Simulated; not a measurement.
Valence configurations of Rf+ (all share [Rn]). Calculated with a radial shooting solver on a logarithmic mesh with Libxc functionals: Dirac Kohn-Sham, PBE, spin-unpolarised, spherical densities, point nucleus; open shells are shared between the two j in proportion to 2j + 1. Order these by energy: 5f13 6d1 7s2 7p1; 5f14 6d1.5 7s1.5; 5f14 7s2 7p1; 5f14 6d1 7s1 7p1; 5f12.5 6d2.5 7s2; 5f14 6d2 7s1; 5f14 6d1 7s2; 5f13.5 6d1.5 7s2; 5f13 6d2 7s2; 5f14 6d3.

Answer. From the lowest, in eV above it: 5f14 6d1 7s2 0.000; 5f14 6d1.5 7s1.5 1.588; 5f14 6d2 7s1 3.230; 5f14 7s2 7p1 3.361; 5f14 6d1 7s1 7p1 6.070; 5f14 6d3 6.659; 5f13.5 6d1.5 7s2 8.522; 5f13 6d2 7s2 18.065; 5f13 6d1 7s2 7p1 22.519; 5f12.5 6d2.5 7s2 28.641. NIST lists [Rn] 5f14 6d1 7s2 as the ground configuration; this level of theory agrees among the configurations tried. The energies are those of spherical spin-averaged densities, not of single terms.

Timing: 10 timed runs behind this took 0.24 to 0.28 s of wall time each (median 0.26 s), on one thread (processor not recorded).
